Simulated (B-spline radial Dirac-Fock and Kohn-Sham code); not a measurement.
## EELS cross sections of the Po O5 (5d5/2) edge

System: neutral polonium in the configuration [Xe] 4f14 5d10 6s2 6p4. These are calculated numbers from a radial B-spline solver; the model is the first Born approximation with generalised oscillator strengths from a Dirac-Hartree-Slater potential (longitudinal and transverse terms; continuum final states only, so no white lines or fine structure). The edge is taken at 37.74 eV (orbital energy of the model).

Partial cross sections σ(β, Δ) in barn, integrated over a window Δ above the edge and up to the collection semi-angle β, for parallel illumination:

| E₀ (kV) | β (mrad) | Δ = 25 eV | Δ = 50 eV | Δ = 100 eV | Δ = 200 eV | Δ = 300 eV |
| --- | --- | --- | --- | --- | --- | --- |
| 60 | 10 | ? | ? | ? | ? | ? |
| 60 | 50 | 879000 | 1.22e+06 | 1.35e+06 | 1.40e+06 | 1.41e+06 |
| 60 | 100 | 880000 | 1.22e+06 | 1.36e+06 | 1.41e+06 | 1.42e+06 |
| 100 | 5 | 471000 | 625000 | 660000 | 664000 | 665000 |
| 100 | 20 | 612000 | 842000 | 918000 | 932000 | 934000 |
| 100 | 50 | 620000 | 860000 | 951000 | 985000 | 993000 |
| 100 | 100 | 620000 | 861000 | 952000 | 987000 | 996000 |
| 120 | 5 | 436000 | 580000 | 613000 | 616000 | 617000 |
| 120 | 10 | 512000 | 693000 | 740000 | 747000 | 748000 |
| 120 | 50 | 553000 | 767000 | 847000 | 877000 | 885000 |
| 200 | 5 | 358000 | 479000 | 509000 | 512000 | 513000 |
| 300 | 20 | 348000 | 482000 | 530000 | 546000 | 549000 |
| 300 | 50 | 349000 | 483000 | 532000 | 550000 | 555000 |
| 300 | 100 | 349000 | 483000 | 532000 | 550000 | 555000 |

Question: Give the row for 60 kV and 10 mrad.

Answer: 745000 b for 25 eV, 996000 b for 50 eV, 1.06e+06 b for 100 eV, 1.06e+06 b for 200 eV, 1.06e+06 b for 300 eV.
